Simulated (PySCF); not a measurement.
Screening by computed properties: pick the candidate that meets the target.

Species are written as SMILES; each is one conformer at its optimised geometry, gas phase, non-relativistic unless stated. Electronic properties by PySCF.

Dipoles, sizes and rotational constants follow the conformer. The torsions of the flexible species, by atom-mapped SMILES:
- `[CH3:1][O:2][C:3](=[O:4])[c:5]1[p:6][c:7]([CH3:8])[cH:9][s:10]1`: C1–O2–C3–O4 0°, O2–C3–C5–P6 0°
- `[CH3:1][C:2]([CH3:3])([CH3:4])[c:5]1[p:6][c:7]([F:8])[cH:9][s:10]1`: C1–C2–C5–P6 -120°
- `[CH3:1][O:2][SiH2:3][O:4][CH2:5][SiH2:6][SiH3:7]`: C1–O2–Si3–O4 54°, O2–Si3–O4–C5 -179°, Si3–O4–C5–Si6 121°, O4–C5–Si6–Si7 -54°
- `[H]/[N:1]=[C:2](\[CH2:3][C:4]#[C:5][SiH3:6])[C:7]([NH2:8])=[O:9]`: N1–C2–C3–C4 0°, N1–C2–C7–N8 1°, H–N8–C7–C2 180°, H–N8–C7–C2 0°
- `[CH3:1][CH2:2][SiH:3]([O:4][SiH3:5])[O:6][SiH3:7]`: C1–C2–Si3–O4 -63°, C2–Si3–O4–Si5 111°, C2–Si3–O6–Si7 -106°

Question: Wanted: dipole moment between 2.2 D and 2.5 D (PBE0/pcSseg-1) and HOMO–LUMO gap below 7 eV (PBE0/pcSseg-1), at GFN2-xTB geometries. Which candidate meets both?
A. `[H]/N=C(\CC#C[SiH3])C(N)=O`
B. `CC(C)(C)c1pc(F)cs1`
C. `[SiH3][SiH2]CO[SiH2]OC`
D. `COC(=O)C1=PC(C)=CS1`
E. `[SiH3]O[SiH](CC)O[SiH3]`

Answer: D. Computed values:
```
                   species  dipole moment  HOMO–LUMO gap
   [SiH3]O[SiH](CC)O[SiH3]         0.88 D        7.89 eV
    [SiH3][SiH2]CO[SiH2]OC         1.25 D        7.58 eV
[H]/N=C(\CC#C[SiH3])C(N)=O         2.11 D        6.01 eV
       COC(=O)C1=PC(C)=CS1         2.33 D        4.91 eV
        CC(C)(C)c1pc(F)cs1         2.58 D        5.58 eV
```

Timing: 5 timed runs behind this (PBE0/pcSseg-1 NMR shielding; inputs of 17 to 20 atoms) took 31 to 79 s of wall time each (median 56 s), on one thread of various Arm Neoverse and Intel Xeon processors (where recorded). Some hosts were shared with other jobs.
